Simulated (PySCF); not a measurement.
**Two-dimensional NMR puzzle**

Compound of formula C5H8OSi. Correlations simulated from computed shifts and the bond graph:

HSQC (one-bond C–H):
```
  δH     δC
6.72  159.8
5.97  123.2
5.61  123.2
1.86   12.0
```

COSY cross peaks (H two or three bonds apart, from the bond graph; peaks can be absent where the dihedral angle is near 90°):
```
  δH    δH
5.97  5.61
```

HMBC (two and three bonds, from the bond graph):
```
  δH                          δC
6.72          153.2, 124.9, 12.0
5.97                153.2, 124.9
5.61                153.2, 124.9
5.30  159.8, 153.2, 124.9, 123.2
1.86         159.8, 153.2, 124.9
```

Carbons without hydrogens: δ 153.2, 124.9.

Computed data (PySCF): NMR shieldings at PBE0/pcSseg-1/GIAO, geometry from GFN2-xTB. A single conformation, non-relativistic, rapidly exchanging positions averaged, in vacuum.

Chemical shifts δ = σref − σ; ¹H (σ = 31.72 ppm), ¹³C (σ = 186.93 ppm) vs TMS, all at this level.

Exchangeable hydrogens are left out of these lists.

Assemble the structure.

Answers

`C=C1[SiH2]OC=C1C`.

Atoms are numbered as in `[CH2:1]=[C:2]1[SiH2:3][O:4][CH:5]=[C:6]1[CH3:7]`; H(Xn) means a hydrogen on atom n. Ha(C1) is cis to Si3; Hb(C1) is trans to Si3.

- δC 159.8 is C5, an alkene carbon bearing oxygen (δH 6.72).
- δC 153.2 is C2, a fully substituted alkene carbon.
- δC 124.9 is C6, a β carbon of an enol-ether or enamine type C=C.
- δC 123.2 is C1, a terminal =CH2 carbon (δH 5.97, 5.61).
- δC 12.0 is C7, an allylic methyl carbon (δH 1.86).
- HMBC from δH 6.72 reaches the proton-free carbons C2, C6.
- HMBC from δH 5.97 reaches the proton-free carbons C2, C6.
- HMBC from δH 5.61 reaches the proton-free carbons C2, C6.
- HMBC from δH 5.30 reaches the proton-free carbons C2, C6.
- COSY links 5.97–5.61.

The data come from this structure; uniqueness wasn't tested.

Shifts are as computed. Against solution values, carbons near 30 ppm lie about +3 ppm off and those near 130 ppm about +5 ppm. Of 1211 compounds with measured shifts, 218 miss one by over three times the rms of a fit or turn the order of signals round; such compounds aren't used in these exercises.

Time and hardware: the PBE0/pcSseg-1 NMR shielding run behind this (15 atoms in its input) took 17 s (wall time) on one thread of AMD EPYC 9R45, with a peak memory of 0.75 GiB. The host was shared, so the time is rough.
